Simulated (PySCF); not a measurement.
Positional isomers: styrene silyl+vinyl. All species are isolated molecules in the gas phase. One relaxed conformer stands for each flexible species; it need not be the lowest. Strings in code marks are SMILES.

Computed with PBE-D3(BJ)/def2-TZVP // B3LYP-D3(BJ)/def2-SVP in PySCF. All candidates: neutral, multiplicity 1. Excitations are Tamm–Dancoff values on a coarser integration grid. The basis has no diffuse functions, so Rydberg states are missing or too high.

```json
{
  "HOMO": "-5.39 eV",
  "T1 excitation (TDA)": "2.43 eV",
  "HOMO–LUMO gap": "2.89 eV"
}
```

### Question
Identify which member has these values.
A) `C=C/C=C\c1cccc([SiH3])c1` (C–C–C–C torsion -175°, C–C–C–C torsion -146°)
B) `C=CC(=C)c1cccc([SiH3])c1` (C–C–C–C torsion 171°, C–C–C–C torsion 126°)
C) `C=C/C=C/c1cccc([SiH3])c1` (C–C–C–C torsion -180°, C–C–C–C torsion 1°)
D) `C=C/C([SiH3])=C/c1ccccc1` (C–C–C–Si torsion -10°, C–C–C–C torsion -148°)

### Answer
C, `C=C/C=C/c1cccc([SiH3])c1` (C–C–C–C torsion -180°, C–C–C–C torsion 1°). The others give `C=C/C([SiH3])=C/c1ccccc1` (C–C–C–Si torsion -10°, C–C–C–C torsion -148°): -5.51 eV, 2.60 eV, 3.06 eV; `C=C/C=C\c1cccc([SiH3])c1` (C–C–C–C torsion -175°, C–C–C–C torsion -146°): -5.49 eV, 2.66 eV, 3.15 eV; `C=CC(=C)c1cccc([SiH3])c1` (C–C–C–C torsion 171°, C–C–C–C torsion 126°): -5.75 eV, 3.05 eV, 3.70 eV
